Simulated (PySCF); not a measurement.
## No⁶²⁺: ionisation energy

No⁶²⁺ [Kr] 4d4 [4d3/2^4, M_J = 0] → No⁶³⁺ [Kr] 4d3 [4d3/2^3, M_J = 3/2], as a difference of total energies. Calculation: PySCF 2.14, in an uncontracted even-tempered set (16 s from 11 bohr⁻², ratio 2.8; 14 p from 15 bohr⁻², ratio 2.8; 9 d from 15 bohr⁻², ratio 2.8; 3 f from 55 bohr⁻², ratio 3); the two-component X2C-1e Hamiltonian. Correlated levels: [Ar] 3d10 frozen; the 90 highest virtual spinors dropped. "Screened" scales the spin-orbit matrix elements by Boettger's factors to mimic the two-electron term; Breit and QED terms are absent.

| method | ionisation energy (eV) |
| --- | --- |
| GHF (spin-free) | 4182.0 |
| GMP2 (spin-free) | 4181.9 |
| GHF (screened spin-orbit) | 4234.3 |
| GMP2 (screened spin-orbit) | 4234.7 |

Breit and QED terms and the two-electron picture change are absent.

The spin-free rows relax to the high-spin LS determinant and lack the spin-orbit shift.

The labels give the starting determinants; with spin-orbit coupling the two ends relaxed to ⟨J²⟩ = 0.00, ⟨L²⟩ = 2.76, ⟨S²⟩ = 2.76 and ⟨J²⟩ = 3.75, ⟨L²⟩ = 7.71, ⟨S²⟩ = 2.34.

For comparison: 4234 ± 15 eV (theoretical estimate listed by NIST; NIST Atomic Spectra Database, ionization energies).
